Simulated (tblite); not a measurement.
Parent: `[CH2:1]=[CH:2]/[P:3]=[CH:4]\[C:5]([F:6])([F:7])[F:8]` with C1–C2–P3–C4 -79°, C4H4F3P.

The geometries are computed with GFN2-xTB (gas phase). One conformer each, not checked by frequencies here.

```tsv
coordinate of the parent	value
C1=C2	1.323 Å
C2–P3	1.824 Å
P3=C4	1.674 Å
C4–C5	1.483 Å
C5–F6	1.352 Å
C5–F7	1.349 Å
C5–F8	1.342 Å
C1–C2–P3	124.3°
C2–P3–C4	102.7°
P3–C4–C5	126.8°
C4–C5–F6	113.5°
C4–C5–F7	113.5°
C4–C5–F8	111.8°
F6–C5–F7	105.5°
F6–C5–F8	105.8°
F7–C5–F8	106.1°
```

Question: How does the shared frame change in `[F:1][C:2]([F:3])([F:4])/[CH:5]=[P:6]\[N:7]([SiH3:8])[SiH3:9]` with C5–P6–N7–Si8 -54°, C2H7F3NPSi2? Atoms pair as P3 = P6, C4 = C5, C5 = C2, F6 = F1, F7 = F4, F8 = F3 (parent first).

Answer: 
```json
{"parent": "P3=C4", "relative": "P6=C5", "value in the relative": "1.682 Å", "change": "+0.008"}
{"parent": "C4–C5", "relative": "C5–C2", "value in the relative": "1.474 Å", "change": "-0.009"}
{"parent": "C5–F6", "relative": "C2–F1", "value in the relative": "1.357 Å", "change": "+0.005"}
{"parent": "C5–F7", "relative": "C2–F4", "value in the relative": "1.349 Å", "change": "0.000"}
{"parent": "C5–F8", "relative": "C2–F3", "value in the relative": "1.348 Å", "change": "+0.006"}
{"parent": "P3–C4–C5", "relative": "P6–C5–C2", "value in the relative": "129.5°", "change": "+2.7"}
{"parent": "C4–C5–F6", "relative": "C5–C2–F1", "value in the relative": "115.2°", "change": "+1.7"}
{"parent": "C4–C5–F7", "relative": "C5–C2–F4", "value in the relative": "113.7°", "change": "+0.2"}
{"parent": "C4–C5–F8", "relative": "C5–C2–F3", "value in the relative": "111.4°", "change": "-0.4"}
{"parent": "F6–C5–F7", "relative": "F1–C2–F4", "value in the relative": "105.3°", "change": "-0.2"}
{"parent": "F6–C5–F8", "relative": "F1–C2–F3", "value in the relative": "104.9°", "change": "-0.9"}
{"parent": "F7–C5–F8", "relative": "F4–C2–F3", "value in the relative": "105.6°", "change": "-0.5"}
```

Of the parent's bonds, P3–C4 and C4–C5 change most and about equally (-0.009 to +0.008 Å). Bonds of the relative outside the shared frame: P6–N7 1.684, N7–Si8 1.762, N7–Si9 1.759 Å. Point group C1 → C1.

Question: How does the shared frame change in `[CH2:1]=[CH:2][P:3]=[C:4]([C:5]([F:6])([F:7])[F:8])[C:9]([F:10])([F:11])[F:12]` with C1–C2–P3–C4 178°, C5H3F6P? Atoms pair as C1 = C1, C2 = C2, P3 = P3, C4 = C4, C5 = C5, F6 = F8, F7 = F6, F8 = F7 (parent first).

Answer: 
```tsv
parent	relative	value in the relative	change
C1=C2	C1=C2	1.331 Å	+0.008
C2–P3	C2–P3	1.806 Å	-0.018
P3=C4	P3=C4	1.692 Å	+0.018
C4–C5	C4–C5	1.493 Å	+0.010
C5–F6	C5–F8	1.350 Å	-0.002
C5–F7	C5–F6	1.350 Å	+0.001
C5–F8	C5–F7	1.331 Å	-0.011
C1–C2–P3	C1–C2–P3	118.5°	-5.8
C2–P3–C4	C2–P3–C4	103.7°	+1.0
P3–C4–C5	P3–C4–C5	127.7°	+0.9
C4–C5–F6	C4–C5–F8	112.2°	-1.3
C4–C5–F7	C4–C5–F6	112.3°	-1.2
C4–C5–F8	C4–C5–F7	113.5°	+1.7
F6–C5–F7	F8–C5–F6	105.3°	-0.2
F6–C5–F8	F8–C5–F7	106.5°	+0.7
F7–C5–F8	F6–C5–F7	106.4°	+0.3
```

Of the parent's bonds, C2–P3 and P3–C4 change most and about equally (-0.018 to +0.018 Å). Bonds of the relative outside the shared frame: C4–C9 1.493, C9–F10 1.341, C9–F11 1.344, C9–F12 1.341 Å.

Run times: of two of the runs behind this (GFN2-xTB geometry optimisation; inputs of 15 to 16 atoms), the shorter took 1.3 s of wall time and the longer 2.2 s, on one thread of Arm Neoverse V1 or Intel Xeon 6975P-C. The hosts were shared with other jobs.
